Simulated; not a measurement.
The multiplicity was assumed; other spin states weren't computed. def2 core potentials replace the inner electrons of Nb.

B3LYP has the VWN-RPA correlation part, as in Gaussian. 

**Nb@Si16+ (charge 1, multiplicity 1)**

The numbers are results of an electronic-structure code with B3LYP-D3(BJ)/def2-SVPD // PBE-D3(BJ)/def2-SVP, not measurements.

The HOMO is -10.04 eV and the LUMO comes out as -6.54 eV. The HOMO–LUMO gap is 3.50 eV and the vertical ionisation energy (Delta-SCF) is 11.34 eV. The vertical electron affinity (Delta-SCF) is 5.27 eV and the total energy comes out as -4687.7278 Ha.

Bond lengths (Å): Nb1–Si2 2.831, Nb1–Si3 2.851, Nb1–Si4 2.723, Nb1–Si5 2.829, Nb1–Si6 2.722, Nb1–Si7 2.851, Nb1–Si8 2.908, Nb1–Si9 2.637, Nb1–Si10 2.831, Nb1–Si11 2.717, Nb1–Si12 2.717, Nb1–Si13 2.908, Nb1–Si14 2.717, Nb1–Si15 2.852, Nb1–Si16 2.722, Nb1–Si17 2.907, Si2–Si6 2.559, Si2–Si8 2.450, Si2–Si9 2.558, Si2–Si14 2.570, Si2–Si17 2.448, Si3–Si6 2.448, Si3–Si7 2.451, Si3–Si11 2.450, Si3–Si15 2.449, Si4–Si5 2.563, Si4–Si7 2.448, Si4–Si11 2.519, Si4–Si13 2.494, Si5–Si8 2.448, Si5–Si9 2.558, Si5–Si11 2.569, Si5–Si13 2.449, Si6–Si8 2.494, Si6–Si14 2.520, Si7–Si12 2.450, Si7–Si15 2.448, Si8–Si11 2.496, Si9–Si10 2.557, Si10–Si12 2.566, Si10–Si13 2.450, Si10–Si16 2.561, Si10–Si17 2.451, Si12–Si13 2.497, Si12–Si16 2.521, Si14–Si15 2.451, Si14–Si17 2.496, Si15–Si16 2.449, Si16–Si17 2.494. Bond angles (°): Si2–Nb1–Si3 106.4, Si2–Nb1–Si4 144.6, Si2–Nb1–Si5 91.2, Si2–Nb1–Si6 54.9, Si2–Nb1–Si7 154.1, Si2–Nb1–Si8 50.5, Si2–Nb1–Si9 55.6, Si2–Nb1–Si10 91.3, Si2–Nb1–Si11 98.9, Si2–Nb1–Si12 144.8, Si2–Nb1–Si13 116.4, Si2–Nb1–Si14 55.2, Si2–Nb1–Si15 106.8, Si2–Nb1–Si16 98.8, Si2–Nb1–Si17 50.5, Si3–Nb1–Si4 77.8, Si3–Nb1–Si5 106.8, Si3–Nb1–Si6 52.0, Si3–Nb1–Si7 50.9, Si3–Nb1–Si8 89.5, Si3–Nb1–Si9 150.3, Si3–Nb1–Si10 154.1, Si3–Nb1–Si11 52.1, Si3–Nb1–Si12 102.8, Si3–Nb1–Si13 130.1, Si3–Nb1–Si14 77.2, Si3–Nb1–Si15 50.9, Si3–Nb1–Si16 102.7, Si3–Nb1–Si17 129.6, Si4–Nb1–Si5 54.9, Si4–Nb1–Si6 114.8, Si4–Nb1–Si7 52.1, Si4–Nb1–Si8 95.1, Si4–Nb1–Si9 103.5, Si4–Nb1–Si10 98.8, Si4–Nb1–Si11 55.2, Si4–Nb1–Si12 61.2, Si4–Nb1–Si13 52.5, Si4–Nb1–Si14 152.7, Si4–Nb1–Si15 102.7, Si4–Nb1–Si16 114.8, Si4–Nb1–Si17 149.3, Si5–Nb1–Si6 98.9, Si5–Nb1–Si7 106.4, Si5–Nb1–Si8 50.5, Si5–Nb1–Si9 55.7, Si5–Nb1–Si10 91.3, Si5–Nb1–Si11 55.1, Si5–Nb1–Si12 98.9, Si5–Nb1–Si13 50.5, Si5–Nb1–Si14 144.8, Si5–Nb1–Si15 154.1, Si5–Nb1–Si16 144.6, Si5–Nb1–Si17 116.3, Si6–Nb1–Si7 102.8, Si6–Nb1–Si8 52.5, Si6–Nb1–Si9 103.5, Si6–Nb1–Si10 144.6, Si6–Nb1–Si11 61.2, Si6–Nb1–Si12 152.8, Si6–Nb1–Si13 149.3, Si6–Nb1–Si14 55.2, Si6–Nb1–Si15 77.8, Si6–Nb1–Si16 114.7, Si6–Nb1–Si17 95.1, Si7–Nb1–Si8 129.6, Si7–Nb1–Si9 150.3, Si7–Nb1–Si10 106.7, Si7–Nb1–Si11 77.2, Si7–Nb1–Si12 52.1, Si7–Nb1–Si13 89.5, Si7–Nb1–Si14 102.7, Si7–Nb1–Si15 50.8, Si7–Nb1–Si16 77.8, Si7–Nb1–Si17 130.1, Si8–Nb1–Si9 60.8, Si8–Nb1–Si10 116.5, Si8–Nb1–Si11 52.6, Si8–Nb1–Si12 149.4, Si8–Nb1–Si13 98.2, Si8–Nb1–Si14 95.4, Si8–Nb1–Si15 130.1, Si8–Nb1–Si16 149.3, Si8–Nb1–Si17 98.1, Si9–Nb1–Si10 55.6, Si9–Nb1–Si11 103.7, Si9–Nb1–Si12 103.6, Si9–Nb1–Si13 60.8, Si9–Nb1–Si14 103.6, Si9–Nb1–Si15 150.2, Si9–Nb1–Si16 103.4, Si9–Nb1–Si17 60.7, Si10–Nb1–Si11 144.8, Si10–Nb1–Si12 55.1, Si10–Nb1–Si13 50.5, Si10–Nb1–Si14 98.8, Si10–Nb1–Si15 106.4, Si10–Nb1–Si16 54.9, Si10–Nb1–Si17 50.5, Si11–Nb1–Si12 114.6, Si11–Nb1–Si13 95.3, Si11–Nb1–Si14 114.7, Si11–Nb1–Si15 102.7, Si11–Nb1–Si16 152.7, Si11–Nb1–Si17 149.3, Si12–Nb1–Si13 52.6, Si12–Nb1–Si14 114.5, Si12–Nb1–Si15 77.2, Si12–Nb1–Si16 55.2, Si12–Nb1–Si17 95.4, Si13–Nb1–Si14 149.3, Si13–Nb1–Si15 129.6, Si13–Nb1–Si16 95.2, Si13–Nb1–Si17 98.2, Si14–Nb1–Si15 52.1, Si14–Nb1–Si16 61.0, Si14–Nb1–Si17 52.6, Si15–Nb1–Si16 52.1, Si15–Nb1–Si17 89.6, Si16–Nb1–Si17 52.5, Nb1–Si2–Si6 60.4, Nb1–Si2–Si8 66.4, Nb1–Si2–Si9 58.3, Nb1–Si2–Si14 60.2, Nb1–Si2–Si17 66.4, Si6–Si2–Si8 59.7, Si6–Si2–Si9 110.6, Si6–Si2–Si14 58.9, Si6–Si2–Si17 112.2, Si8–Si2–Si9 68.4, Si8–Si2–Si14 112.0, Si8–Si2–Si17 127.5, Si9–Si2–Si14 110.3, Si9–Si2–Si17 68.2, Si14–Si2–Si17 59.6, Nb1–Si3–Si6 61.3, Nb1–Si3–Si7 64.5, Nb1–Si3–Si11 61.1, Nb1–Si3–Si15 64.6, Si6–Si3–Si7 125.5, Si6–Si3–Si11 68.8, Si6–Si3–Si15 91.3, Si7–Si3–Si11 90.3, Si7–Si3–Si15 59.9, Si11–Si3–Si15 125.3, Nb1–Si4–Si5 64.6, Nb1–Si4–Si7 66.7, Nb1–Si4–Si11 62.3, Nb1–Si4–Si13 67.6, Si5–Si4–Si7 130.4, Si5–Si4–Si11 60.7, Si5–Si4–Si13 57.9, Si7–Si4–Si11 88.8, Si7–Si4–Si13 110.2, Si11–Si4–Si13 112.2, Nb1–Si5–Si4 60.4, Nb1–Si5–Si8 66.4, Nb1–Si5–Si9 58.4, Nb1–Si5–Si11 60.2, Nb1–Si5–Si13 66.4, Si4–Si5–Si8 112.1, Si4–Si5–Si9 110.6, Si4–Si5–Si11 58.8, Si4–Si5–Si13 59.6, Si8–Si5–Si9 68.4, Si8–Si5–Si11 59.6, Si8–Si5–Si13 127.7, Si9–Si5–Si11 110.4, Si9–Si5–Si13 68.4, Si11–Si5–Si13 112.0, Nb1–Si6–Si2 64.7, Nb1–Si6–Si3 66.7, Nb1–Si6–Si8 67.6, Nb1–Si6–Si14 62.3, Si2–Si6–Si3 130.5, Si2–Si6–Si8 58.0, Si2–Si6–Si14 60.8, Si3–Si6–Si8 110.2, Si3–Si6–Si14 88.7, Si8–Si6–Si14 112.2, Nb1–Si7–Si3 64.5, Nb1–Si7–Si4 61.3, Nb1–Si7–Si12 61.1, Nb1–Si7–Si15 64.6, Si3–Si7–Si4 91.3, Si3–Si7–Si12 125.2, Si3–Si7–Si15 60.0, Si4–Si7–Si12 68.8, Si4–Si7–Si15 125.6, Si12–Si7–Si15 90.4, Nb1–Si8–Si2 63.1, Nb1–Si8–Si5 63.1, Nb1–Si8–Si6 59.9, Nb1–Si8–Si11 59.8, Si2–Si8–Si5 111.4, Si2–Si8–Si6 62.3, Si2–Si8–Si11 116.9, Si5–Si8–Si6 117.1, Si5–Si8–Si11 62.6, Si6–Si8–Si11 67.4, Nb1–Si9–Si2 66.0, Nb1–Si9–Si5 66.0, Nb1–Si9–Si10 66.0, Si2–Si9–Si5 104.5, Si2–Si9–Si10 104.7, Si5–Si9–Si10 104.6, Nb1–Si10–Si9 58.3, Nb1–Si10–Si12 60.2, Nb1–Si10–Si13 66.4, Nb1–Si10–Si16 60.4, Nb1–Si10–Si17 66.3, Si9–Si10–Si12 110.4, Si9–Si10–Si13 68.4, Si9–Si10–Si16 110.5, Si9–Si10–Si17 68.2, Si12–Si10–Si13 59.6, Si12–Si10–Si16 58.9, Si12–Si10–Si17 112.0, Si13–Si10–Si16 112.2, Si13–Si10–Si17 127.5, Si16–Si10–Si17 59.6, Nb1–Si11–Si3 66.7, Nb1–Si11–Si4 62.5, Nb1–Si11–Si5 64.6, Nb1–Si11–Si8 67.7, Si3–Si11–Si4 89.6, Si3–Si11–Si5 130.6, Si3–Si11–Si8 110.1, Si4–Si11–Si5 60.5, Si4–Si11–Si8 112.0, Si5–Si11–Si8 57.8, Nb1–Si12–Si7 66.7, Nb1–Si12–Si10 64.7, Nb1–Si12–Si13 67.6, Nb1–Si12–Si16 62.5, Si7–Si12–Si10 130.6, Si7–Si12–Si13 110.1, Si7–Si12–Si16 89.5, Si10–Si12–Si13 57.9, Si10–Si12–Si16 60.5, Si13–Si12–Si16 112.0, Nb1–Si13–Si4 60.0, Nb1–Si13–Si5 63.1, Nb1–Si13–Si10 63.1, Nb1–Si13–Si12 59.8, Si4–Si13–Si5 62.5, Si4–Si13–Si10 117.1, Si4–Si13–Si12 67.4, Si5–Si13–Si10 111.4, Si5–Si13–Si12 116.9, Si10–Si13–Si12 62.5, Nb1–Si14–Si2 64.7, Nb1–Si14–Si6 62.5, Nb1–Si14–Si15 66.8, Nb1–Si14–Si17 67.6, Si2–Si14–Si6 60.4, Si2–Si14–Si15 130.6, Si2–Si14–Si17 57.8, Si6–Si14–Si15 89.6, Si6–Si14–Si17 111.9, Si15–Si14–Si17 110.2, Nb1–Si15–Si3 64.5, Nb1–Si15–Si7 64.5, Nb1–Si15–Si14 61.1, Nb1–Si15–Si16 61.2, Si3–Si15–Si7 60.1, Si3–Si15–Si14 90.3, Si3–Si15–Si16 125.5, Si7–Si15–Si14 125.2, Si7–Si15–Si16 91.3, Si14–Si15–Si16 68.6, Nb1–Si16–Si10 64.7, Nb1–Si16–Si12 62.3, Nb1–Si16–Si15 66.7, Nb1–Si16–Si17 67.6, Si10–Si16–Si12 60.7, Si10–Si16–Si15 130.5, Si10–Si16–Si17 58.0, Si12–Si16–Si15 88.8, Si12–Si16–Si17 112.1, Si15–Si16–Si17 110.4, Nb1–Si17–Si2 63.1, Nb1–Si17–Si10 63.1, Nb1–Si17–Si14 59.8, Nb1–Si17–Si16 59.9, Si2–Si17–Si10 111.5, Si2–Si17–Si14 62.6, Si2–Si17–Si16 117.1, Si10–Si17–Si14 116.8, Si10–Si17–Si16 62.4, Si14–Si17–Si16 67.2.
Charge +1, spin multiplicity 1.
